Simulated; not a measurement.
Gas-phase electronic energies from the program, PBE0-D4/def2-TZVP geometries. CCSD(T)/CBS adds triple-zeta CCSD(T) − MP2 to the extrapolated MP2 energy (def2 sets, frozen cores). This one scheme is used for every species. DFT in def2-TZVPP. B3LYP here is the variant with VWN-RPA as its local correlation; programs differ in this. One conformer a species, not always the lowest.

`CNCC(F)(F)F` + NH₃ → `CNCN` + trifluoromethane  (substitution at a C–C bond)

```tsv
level	ΔE (eV)
r2SCAN-D4	0.49
B3LYP-D4	0.41
B2PLYP	0.42
r2SCANh	0.48
CAM-B3LYP	0.43
RPA@PBE/def2-TZVPP	0.44
MP2/def2-SVP	0.43
CCSD(T)/def2-SVP	0.43
```

Task: What does CCSD(T)/CBS give? (Estimate.)

Result: Computed: +0.48 eV. The listed levels differ from it by 0.01, -0.07, -0.06, 0.00, -0.05, -0.04, -0.05, -0.05 eV.

Largest T1 diagnostic among the species: 0.012.

From PBE to PBE0 (25 % exact exchange), in def2-TZVPP and without D4, ΔE moves by +0.03 eV. At CCSD(T), def2-SVP lies −0.05 eV from the extrapolated value and def2-TZVPP −0.03 eV.

CCSD(T)/CBS has its own doubt, a few kJ/mol and more with outer-core shells, so smaller differences from it don't rank the levels.

Wall times of runs on species here: PBE0-D4/def2-TZVP vibrational analysis (4 runs), 7.5 s to 2.9 min each. They ran on 2 to 4 threads of various AMD EPYC and Arm Neoverse processors, plus one NVIDIA H100 GPU for one of the runs. Shared hosts and GPUs; development build.
